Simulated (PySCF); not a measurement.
These 6 structures share the formula C9H9N. Theory: PBE0-D3(BJ)/def2-SVP geometry optimisation, gas phase (PySCF 2.14.0). Energies are electronic, without zero-point or thermal terms, for one conformer each. No frequencies were run at this level. Point groups hold within 0.08 Å.

**Question.** Rank from lowest to highest electronic energy at this level (kcal/mol).
A. `Cc1c[nH]c2ccccc12` (3-methylindole)
B. `[CH2:1]=[C:2]1[CH:3]=[CH:4][C:5]([C@@H:6]([CH3:7])[C:8]#[N:9])=[CH:10]1` with C4–C5–C6–C7 -68°
C. 6-methylindole (`Cc1ccc2cc[nH]c2c1`)
D. `[CH2:1]=[N:2][C:3]1=[CH:4][C@H:5]2[CH:6]=[CH:7][C@@H:8]1[CH:9]=[CH:10]2` with C1–N2–C3–C4 49°
E. `[CH2:1]=[CH:2][C:3](=[CH2:4])[c:5]1[cH:6][cH:7][n:8][cH:9][cH:10]1` with C1–C2–C3–C4 180°, C2–C3–C5–C6 -90°
F. `[CH2:1]=[CH:2]/[CH:3]=[CH:4]/[c:5]1[cH:6][cH:7][cH:8][cH:9][n:10]1` with C1–C2–C3–C4 180°, C3–C4–C5–C6 180°

**Answer.** A (0.0), C (1.1), F (38.9), E (46.4), B (60.8), D (81.6).

As drawn, the lowest has an aromatic ring and an N–H bond, which the highest lacks; the highest has a C=N bond and a C=C bond outside aromatic rings, which the lowest lacks. Neighbours under 2.5 kcal/mol apart (Cc1c[nH]c2ccccc12 and Cc1ccc2cc[nH]c2c1) can change places with a better method, another conformer or zero-point energy.

```
                     SMILES      E (Eh)  E rel (kcal/mol)  dipole (D)  point group       A, B, C (MHz)
          Cc1c[nH]c2ccccc12  -402.40067               0.0        2.14           Cs   2611, 1269, 858.7
          Cc1ccc2cc[nH]c2c1  -402.39889               1.1        2.12            –   3423, 1044, 803.9
           C=C/C=C/c1ccccn1  -402.33867              38.9        1.63           Cs  4775, 616.5, 546.0
           C=CC(=C)c1ccncc1  -402.32678              46.4        2.30           Cs  2536, 940.9, 886.7
  C=C1C=CC([C@@H](C)C#N)=C1  -402.30382              60.8        4.39           C1  2972, 779.0, 736.2
C=NC1=C[C@H]2C=C[C@@H]1C=C2  -402.27067              81.6        1.25           C1    2716, 1171, 1150
```

**Question.** As an exercise, what shares would exp(−E/RT) give at 1000 K from these electronic energies alone (no entropy, no degeneracies)?

**Answer.** RT = 1.987 kcal/mol: Cc1c[nH]c2ccccc12 63.7 %, Cc1ccc2cc[nH]c2c1 36.3 %, C=C/C=C/c1ccccn1 under 0.1 %, C=CC(=C)c1ccncc1 under 0.1 %, C=C1C=CC([C@@H](C)C#N)=C1 under 0.1 %, C=NC1=C[C@H]2C=C[C@@H]1C=C2 under 0.1 %.

Time and hardware: 6 timed runs behind this (PBE0-D3(BJ)/def2-SVP geometry optimisation; inputs of 19 atoms) took 55 s to 2.8 min of wall time each (median 2 min), on one thread of Intel Xeon Platinum 8375C (where recorded). Some hosts were shared, so the times are rough.
